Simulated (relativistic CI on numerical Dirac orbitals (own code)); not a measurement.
## Energy levels of Hs LXXXI

Method of calculation: Dirac-Coulomb-Breit CI, orbitals from a KLI potential per configuration, model QED (radiative potential, 1s self-energy scaled to tabulated hydrogen-like ionisation energies), unscaled Slater integrals (own radial code, finite nucleus).

CI space (outside the closed core [Ne]): 3s²3p⁶3d¹⁰, 3s²3p⁶3d⁹4s, 3s²3p⁶3d⁹4p, 3s²3p⁶3d⁹4d, 3s²3p⁵3d¹⁰4s, 3s²3p⁶3d⁹4f, 3s²3p⁶3d⁸4s², 3s²3p⁵3d¹⁰4p, 3s²3p⁶3d⁸4s4p, 3s²3p⁶3d⁸4s4d, 3s²3p⁵3d¹⁰4d, 3s²3p⁶3d⁹5s, 3s²3p⁶3d⁸4p², 3s²3p⁵3d⁹4s², 3s²3p⁵3d¹⁰4f, 3s²3p⁶3d⁹5p, 3s²3p⁶3d⁸4p4d, 3s3p⁶3d¹⁰4s, 3s²3p⁶3d⁹5d, 3s²3p⁵3d⁹4s4p, 3s²3p⁶3d⁹5f, 3s²3p⁶3d⁹5g, 3s²3p⁶3d⁸4d², 3s²3p⁵3d⁹4s4d, 3s²3p⁵3d⁹4p², 3s3p⁶3d¹⁰4p, 3s²3p⁴3d¹⁰4s², 3s²3p⁶3d⁹6s, 3s3p⁶3d⁹4s², 3s²3p⁵3d¹⁰5s, 3s²3p⁶3d⁹6p, 3s²3p⁵3d⁹4p4d, 3s²3p⁶3d⁹6d, 3s3p⁶3d¹⁰4d, 3s²3p⁴3d¹⁰4s4p, 3s²3p⁵3d¹⁰5p. Levels of other configurations are missing.

```tsv
No.	Configuration	Term	J	E (eV)	%	Landé g	jj configuration (%)
1	3s²3p⁶3d¹⁰	¹S	0	0.00	100		closed (100)
2	3s²3p⁶3d⁹4s	³D	3	3718.17	100	1.308	3d5/2^5 4s (100)
3	3s²3p⁶3d⁹4s	¹D	2	3721.88	59	1.040	3d5/2^5 4s (100)
4	3s²3p⁶3d⁹4p	³P°	2	3911.91	49	1.265	3d5/2^5 4p1/2 (100)
5	3s²3p⁶3d⁹4p	³F°	3	3913.25	45	1.085	3d5/2^5 4p1/2 (100)
6	3s²3p⁶3d⁹4s	³D	1	4119.78	100	0.468	3d3/2^3 3d5/2^6 4s (100)
7	3s²3p⁶3d⁹4s	³D	2	4121.68	59	1.072	3d3/2^3 3d5/2^6 4s (100)
8	3s²3p⁶3d⁹4p	³F°	2	4312.41	75	0.738	3d3/2^3 3d5/2^6 4p1/2 (100)
9	3s²3p⁶3d⁹4p	³D°	1	4319.62	50	0.806	3d3/2^3 3d5/2^6 4p1/2 (100)
10	3s²3p⁶3d⁹4p	¹D°	2	4711.60	44	1.206	3d5/2^5 4p3/2 (92)
11	3s²3p⁶3d⁹4p	³F°	4	4712.60	100	1.228	3d5/2^5 4p3/2 (100)
12	3s²3p⁶3d⁹4p	¹P°	1	4712.84	54	1.082	3d5/2^5 4p3/2 (91)
13	3s²3p⁶3d⁹4p	³D°	3	4721.62	71	1.217	3d5/2^5 4p3/2 (100)
14	3s²3p⁵3d¹⁰4s	³P°	2	4774.04	92	1.451	3p3/2^3 4s (92)
15	3s²3p⁵3d¹⁰4s	¹P°	1	4781.39	60	1.127	3p3/2^3 4s (91)
16	3s²3p⁵3d¹⁰4p	³P	1	4939.95	29	1.499	3p3/2^3 4p1/2 (59)
17	3s²3p⁵3d¹⁰4p	³D	2	4954.27	36	1.146	3p3/2^3 4p1/2 (71)
18	3s²3p⁶3d⁹4d	³G	4	4976.91	50	1.026	3d5/2^5 4d3/2 (100)
19	3s²3p⁶3d⁹4d	³F	3	4984.20	50	1.062	3d5/2^5 4d3/2 (100)
20	3s²3p⁶3d⁹4d	³D	2	4991.83	36	1.145	3d5/2^5 4d3/2 (71)
21	3s²3p⁶3d⁹4d	³P	1	4995.13	29	1.473	3d5/2^5 4d3/2 (59)
22	3s²3p⁶3d⁹4p	³P°	0	5109.81	100		3d3/2^3 3d5/2^6 4p3/2 (100)
23	3s²3p⁶3d⁹4p	³F°	3	5116.56	53	1.045	3d3/2^3 3d5/2^6 4p3/2 (100)
24	3s²3p⁶3d⁹4p	³P°	1	5116.68	52	1.032	3d3/2^3 3d5/2^6 4p3/2 (100)
25	3s²3p⁶3d⁹4p	³D°	2	5121.65	53	1.045	3d3/2^3 3d5/2^6 4p3/2 (100)
26	3s²3p⁶3d⁹4d	¹P	1	5121.76	56	1.164	3d5/2^5 4d5/2 (100)
27	3s²3p⁶3d⁹4d	³G	5	5124.30	100	1.180	3d5/2^5 4d5/2 (100)
28	3s²3p⁶3d⁹4d	³D	3	5131.84	61	1.178	3d5/2^5 4d5/2 (100)
29	3s²3p⁶3d⁹4d	¹D	2	5134.28	48	1.174	3d5/2^5 4d5/2 (100)
30	3s²3p⁶3d⁹4d	³F	4	5134.95	80	1.181	3d5/2^5 4d5/2 (100)
31	3s²3p⁶3d⁹4d	³P	0	5181.39	62		3d5/2^5 4d5/2 (95)
32	3s²3p⁶3d⁹4d	³G	3	5377.18	82	0.776	3d3/2^3 3d5/2^6 4d3/2 (100)
33	3s²3p⁶3d⁹4d	³D	1	5377.48	55	0.787	3d3/2^3 3d5/2^6 4d3/2 (100)
34	3s²3p⁶3d⁹4f	³P°	0	5379.56	100		3d5/2^5 4f5/2 (100)
35	3s²3p⁶3d⁹4f	³P°	1	5386.35	64	1.124	3d5/2^5 4f5/2 (97)
36	3s²3p⁶3d⁹4d	³F	2	5388.01	67	0.779	3d3/2^3 3d5/2^6 4d3/2 (100)
37	3s²3p⁶3d⁹4f	³H°	5	5390.34	52	1.007	3d5/2^5 4f5/2 (100)
38	3s²3p⁶3d⁹4f	³D°	2	5394.56	54	1.036	3d5/2^5 4f5/2 (99)
39	3s²3p⁶3d⁹4f	³F°	3	5399.48	54	1.028	3d5/2^5 4f5/2 (99)
40	3s²3p⁶3d⁹4f	³G°	4	5400.59	51	1.011	3d5/2^5 4f5/2 (100)
41	3s²3p⁶3d⁹4d	¹S	0	5435.32	61		3d3/2^3 3d5/2^6 4d3/2 (94)
42	3s²3p⁶3d⁹4f	³H°	6	5436.15	100	1.149	3d5/2^5 4f7/2 (100)
43	3s²3p⁶3d⁹4f	¹D°	2	5439.33	53	1.109	3d5/2^5 4f7/2 (99)
44	3s²3p⁶3d⁹4f	³F°	4	5447.24	65	1.143	3d5/2^5 4f7/2 (100)
45	3s²3p⁶3d⁹4f	³G°	5	5449.82	83	1.148	3d5/2^5 4f7/2 (100)
46	3s²3p⁶3d⁹4f	³D°	3	5451.09	46	1.124	3d5/2^5 4f7/2 (99)
47	3s²3p⁶3d⁹4f	¹P°	1	5486.20	47	0.953	3d5/2^5 4f7/2 (95)
48	3s²3p⁶3d⁹4d	³P	1	5524.29	51	1.475	3d3/2^3 3d5/2^6 4d5/2 (100)
49	3s²3p⁶3d⁹4d	³G	4	5528.55	49	1.031	3d3/2^3 3d5/2^6 4d5/2 (100)
50	3s²3p⁶3d⁹4d	³D	2	5532.33	50	1.147	3d3/2^3 3d5/2^6 4d5/2 (100)
51	3s²3p⁶3d⁹4d	³F	3	5535.29	50	1.067	3d3/2^3 3d5/2^6 4d5/2 (100)
52	3s²3p⁵3d¹⁰4p	³D	3	5764.45	100	1.312	3p3/2^3 4p3/2 (100)
53	3s²3p⁵3d¹⁰4p	¹P	1	5764.92	56	1.309	3p3/2^3 4p3/2 (100)
54	3s²3p⁵3d¹⁰4p	³P	2	5773.54	67	1.312	3p3/2^3 4p3/2 (100)
55	3s²3p⁶3d⁹4f	³H°	4	5791.57	84	0.815	3d3/2^3 3d5/2^6 4f5/2 (100)
56	3s²3p⁶3d⁹4f	³F°	2	5796.52	53	0.853	3d3/2^3 3d5/2^6 4f5/2 (100)
57	3s²3p⁶3d⁹4f	³G°	3	5805.11	69	0.819	3d3/2^3 3d5/2^6 4f5/2 (100)
58	3s²3p⁵3d¹⁰4p	¹S	0	5809.81	64		3p3/2^3 4p3/2 (98)
59	3s²3p⁶3d⁹4f	¹P°	1	5830.94	52	0.910	3d3/2^3 3d5/2^6 4f5/2 (98)
60	3s²3p⁶3d⁹4f	³P°	2	5837.93	51	1.287	3d3/2^3 3d5/2^6 4f7/2 (99)
61	3s²3p⁶3d⁹4f	³H°	5	5842.67	47	1.023	3d3/2^3 3d5/2^6 4f7/2 (100)
62	3s²3p⁶3d⁹4f	³F°	3	5848.71	42	1.131	3d3/2^3 3d5/2^6 4f7/2 (100)
63	3s²3p⁶3d⁹4f	³G°	4	5850.84	46	1.061	3d3/2^3 3d5/2^6 4f7/2 (100)
64	3s²3p⁵3d¹⁰4d	³P°	0	6023.15	100		3p3/2^3 4d3/2 (100)
65	3s²3p⁵3d¹⁰4d	³P°	1	6030.30	56	1.070	3p3/2^3 4d3/2 (100)
66	3s²3p⁵3d¹⁰4d	³F°	3	6030.67	53	1.044	3p3/2^3 4d3/2 (100)
67	3s²3p⁵3d¹⁰4d	³D°	2	6036.68	54	1.049	3p3/2^3 4d3/2 (100)
68	3s²3p⁵3d¹⁰4d	³F°	4	6178.51	100	1.231	3p3/2^3 4d5/2 (100)
69	3s²3p⁵3d¹⁰4d	¹P°	1	6182.32	61	1.076	3p3/2^3 4d5/2 (100)
70	3s²3p⁵3d¹⁰4d	¹D°	2	6182.51	47	1.193	3p3/2^3 4d5/2 (100)
```

Energies count from the lowest computed level; ° marks odd parity. Filled j subshells are mostly left out of the jj labels.

The mean weight of the leading LS term, summed over parents, in these 70 levels is 63 %, and that of the leading jj configuration (from the same eigenvectors) 97 %, so jj coupling describes them better and the LS labels are nominal.

At this charge energies of transitions that change n are usually good to better than 1 %, and those within a shell (Δn = 0) to a few per cent.

LS names give the leading component of a level, which can be under half, so a name can repeat, a term be missing and a line seem to break the LS rules.

Time and hardware: the run behind this took 3.8 s (wall time) on one thread (processor not recorded).
